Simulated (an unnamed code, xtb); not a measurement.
Conformers of C2H5FSn (SMILES C=[CH][SnH2][F]), B3LYP-D3(BJ)/def2-TZVP minima from an xTB search, which can miss the lowest.
Conformer 1 (charge 0, multiplicity 1, Z-matrix in Å and degrees):
```
C
C 1 1.3281
H 2 1.0842 1 122.06
H 1 1.0856 2 120.08 3 180.00
H 2 1.0859 3 116.39 1 -179.99
Sn 1 2.1281 4 119.31 2 -179.99
F 6 1.9462 1 101.70 4 -179.95
H 6 1.7099 7 104.78 3 -120.59
H 6 1.7099 8 112.73 7 113.37
```

Frozen-core correlation. Filled d and f shells under p-block atoms count as core. CBS(a, b) extrapolates the correlation energy as X⁻³ and adds the Hartree–Fock energy of set b. MP2 and its Hartree–Fock in def2-QZVPP are density fitted.

Codes used: unnamed code (Gaussian orbitals); xtb for the GFN methods. Values without a source in brackets are computed. In def2 rows elements past Kr take small-core potentials, without spin–orbit coupling.

Electronic energies of 2 conformers above conformer 1 (kcal/mol):

```csv
level,conformer 1,conformer 2
GFN2-xTB,0.00,-0.06
PBE/def2-TZVPP,0.00,0.07
wB97M-V/def2-TZVPP,0.00,0.18
"MP2/CBS(def2-TZVPP, def2-QZVPP) + ΔCCSD(T)/def2-TZVPP",0.00,0.05
```

Question: Give Boltzmann populations at 298.15 K for each level, counting each conformer once and leaving out zero-point, thermal and symmetry terms.

Answer: 
Weights exp(−E/RT) with RT = 0.5925 kcal/mol, divided by their sum, with E taken before rounding to the table's two decimals (which can shift a share by 1 %):
- GFN2-xTB: 48 %, 52 %
- PBE/def2-TZVPP: 53 %, 47 %
- wB97M-V/def2-TZVPP: 58 %, 42 %
- MP2/CBS(def2-TZVPP, def2-QZVPP) + ΔCCSD(T)/def2-TZVPP: 52 %, 48 %
The share of conformer 1 runs from 48 to 58 % over these levels.

The unnamed code is a first-principles code.
